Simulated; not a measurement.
Species: In4+. Configuration: [Kr] 4d9. Calculated with a radial shooting solver on a logarithmic mesh with Libxc functionals: Dirac Kohn-Sham, exchange-only PBE, spin-unpolarised, spherical densities, finite nucleus; open shells fill j = l - 1/2 first; Fermi nuclear charge, rms radius 4.6156 fm.

Normalised radial functions P(r) = r R(r) (large component), r in bohr:

r,3d5/2,4p1/2
0.00116,0.0000,0.0027
0.001717,0.0000,0.0045
0.002541,0.0001,0.0079
0.003761,0.0002,0.0139
0.005566,0.0006,0.0253
0.008237,0.0017,0.0461
0.01219,0.0052,0.0834
0.01804,0.0151,0.1463
0.0267,0.0425,0.2415
0.03951,0.1125,0.3580
0.05848,0.2738,0.4386
0.08654,0.5918,0.3607
0.1281,1.0867,0.0070
0.1895,1.6027,-0.4992
0.2805,1.7703,-0.6325
0.4151,1.3382,0.0386
0.6144,0.6139,0.9819
0.9093,0.1446,1.1618
1.335,0.0145,0.6206
1.976,0.0004,0.1518
2.924,0.0000,0.0139

3d5/2: eigenvalue -476.89 eV, 0 radial nodes, <r> = 0.326 bohr, 90 % of the charge inside 0.514 bohr. 4p1/2: eigenvalue -129.15 eV, 2 radial nodes at r = 0.129, 0.409 bohr, <r> = 0.893 bohr, 90 % of the charge inside 1.31 bohr.

The run behind this took 0.1 s (wall time) on one thread of Intel Xeon Platinum 8375C. The host was shared with other jobs.
